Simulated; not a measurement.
Consider the formal exchange of groups at the Si–C bond: `BN[SiH2]C=C` + `NCCO` → `BN[SiH2]CO` + `C=CCN`.

Computed with an electronic-structure code on PBE0-D4/def2-TZVP structures; ΔE is electronic, products minus reactants. CCSD(T)/CBS is the MP2 limit (def2-TZVPP, def2-QZVPP) plus CCSD(T) − MP2 in def2-TZVPP, frozen cores. This one scheme is used for every species. Functionals use def2-TZVPP. B3LYP here is the variant with VWN-RPA as its local correlation; programs differ in this. One conformer a species, not always the lowest.

| level | ΔE (eV) |
| --- | --- |
| PBE-D4 | 0.29 |
| B3LYP-D4 | 0.33 |
| ωB97X-V | 0.35 |
| MP2/def2-TZVPP | 0.39 |
| CCSD/def2-TZVPP | 0.38 |
| HF/def2-QZVPP | 0.41 |
| MP2/CBS(def2) | 0.39 |
| CCSD/CBS(def2) | 0.37 |

Q: What does CCSD(T)/CBS give? (An estimate is asked.)

A: Computed: +0.37 eV. The listed levels differ from it by -0.08, -0.04, -0.02, 0.02, 0.01, 0.04, 0.02, 0.00 eV.

Largest T1 diagnostic among the species: 0.012.

From PBE to PBE0 (25 % exact exchange), in def2-TZVPP and without D4, ΔE moves by +0.04 eV.

CCSD(T)/CBS has its own doubt, a few kJ/mol and more with outer-core shells, so smaller differences from it don't rank the levels.

Wall times of runs on species here (11 to 13 atoms): PBE-D4/def2-TZVPP single point (4 runs), 2 to 7.5 s each; PBE0-D4/def2-TZVP vibrational analysis (3 runs), 86 s to 5 min each. They ran on 2 to 4 threads of AMD EPYC 7B13 (where recorded). Some hosts were shared, and the program was a development build.
